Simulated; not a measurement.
Results of a calculation; reference values are marked as such.
Question: Spin polarisation of the 2p2 shell in C. Start: [He] 2s2 2p(up 1, down 1); electrons of 2p are moved from spin down to spin up, other shells keep equal spins. Code: a radial shooting solver on a logarithmic mesh with Libxc functionals. Model: non-relativistic Kohn-Sham, SCAN, spin-polarised, spherical densities, point nucleus; meta-GGA in the generalised Kohn-Sham scheme. Estimate the energy gained and the exchange splitting at a moment of 1.5 Bohr magnetons.

Answer: At moment 1.5 the spin-polarisation energy is -0.977 eV and the 2p exchange splitting 2.568 eV, that is 1.712 eV per Bohr magneton; E = -I m^2/4 would give I = 1.737 eV.

Of two timed runs behind this, the shorter needed 0.14 s of wall time and the longer 0.16 s, on one thread (processor not recorded).
